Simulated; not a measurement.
Excited configurations of Hs II: one electron is placed in a higher orbital outside [Rn] 5f14 6d5 7s1. The ground configuration is [Rn] 5f14 6d5 7s2. Calculated with a radial shooting solver on a logarithmic mesh with Libxc functionals: scalar-relativistic Kohn-Sham, LDA (Slater exchange, Perdew-Wang correlation), spin-polarised, spherical densities, finite nucleus; open shells are filled with parallel spins first (spin-orbit coupling, left out, can overturn this in heavy ions); Fermi nuclear charge, rms radius 5.97 fm (estimated from 0.836 A^(1/3) + 0.57 fm). Excitation = E - E(ground); binding = E(ion) - E, where the ion is the core of charge +2; n* = 2/sqrt(2 binding) in atomic units, and the quantum defect is n - n*.

outer orbital  excitation (eV)  binding (eV)  quantum defect  eigenvalue (eV)
6f                      14.545         3.839           2.235           -2.623
7p                       6.524        11.860           4.858           -8.956
7d                      12.694         5.690           3.907           -4.195
7f                      15.748         2.637           2.457           -1.965

The Delta-SCF ionisation energy is 18.384 eV (NIST Atomic Spectra Database: 18.2 eV, semi-empirical). Self-interaction in the functional shifts the binding energies and quantum defects, so they are the method's values and not measured ones. Open shells are spherical and high-spin; term and fine-structure splittings are not resolved. Spin-orbit splitting is averaged out at the scalar-relativistic level.

Cost: 6 timed runs behind this took 0.36 to 0.42 s of wall time each (median 0.39 s), on one thread (processor not recorded).
